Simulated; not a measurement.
Coulomb parameter of the 5f shell of the uranium ion U+ in the model configuration [Rn] 5f4 7s1, as a second difference U = [E(n + 0.5) + E(n - 0.5) - 2 E(n)] / (0.5)^2 with all orbitals relaxed. "Bare": the charge of the atom changes with n. "Screened": the 7s shell takes up the change at fixed total charge, which measures U(5f,5f) + U(7s,7s) - 2 U(5f,7s). Calculated with a radial shooting solver on a logarithmic mesh with Libxc functionals: scalar-relativistic Kohn-Sham, PBE, spin-unpolarised, spherical densities, finite nucleus; Fermi nuclear charge, rms radius 5.8571 fm.

case,configuration,E - E(n) (eV)
start,[Rn] 5f4 7s1,0.000
bare +0.5,[Rn] 5f4.5 7s1,-2.163
bare -0.5,[Rn] 5f3.5 7s1,4.622
screened +0.5,[Rn] 5f4.5 7s0.5,1.307
screened -0.5,[Rn] 5f3.5 7s1.5,-0.699

U(bare) = 9.835 eV, U(screened by 7s) = 2.429 eV, against the Slater integral F0(5f,5f) = 15.907 eV with frozen orbitals.

Time and hardware: 5 timed runs behind this needed 0.14 to 0.15 s of wall time each (median 0.15 s), on one thread (processor not recorded).
